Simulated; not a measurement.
B2+, configuration [He] 2s1.

Calculated with a radial shooting solver on a logarithmic mesh with Libxc functionals: non-relativistic Kohn-Sham, BP86, spin-polarised, spherical densities, point nucleus; open shells are filled with parallel spins first.

Energy parts (hartree):
| part | energy |
|---|---|
| total | -23.42293 |
| kinetic | 23.37875 |
| electron-nucleus | -51.12343 |
| Hartree | 7.59367 |
| exchange-correlation | -3.27193 |

Orbitals (lengths in bohr, moments of r in powers of bohr; <r^-3> diverges for s and p1/2; r(90%) holds 90 % of the orbital's charge):
orbital,occ.,eigenvalue (hartree),<r^2>,r(90%),<r^-3>,<r^4>
1s up,1,-7.77401,0.1457,0.589,-,0.05645
1s down,1,-7.74870,0.1454,0.588,-,0.05583
2s up,1,-1.20031,3.078,2.49,-,16.05

The highest occupied level is 2s up at -32.662 eV. The electron density at the nucleus is 72.15 e/bohr^3. Summed over all electrons, <r^2> = 3.369 bohr^2, which gives a Langevin (diamagnetic) susceptibility term of -2.67 x 10^-6 cm^3/mol.

Cost: the run behind this needed 0.07 s of wall time on one thread (processor not recorded).
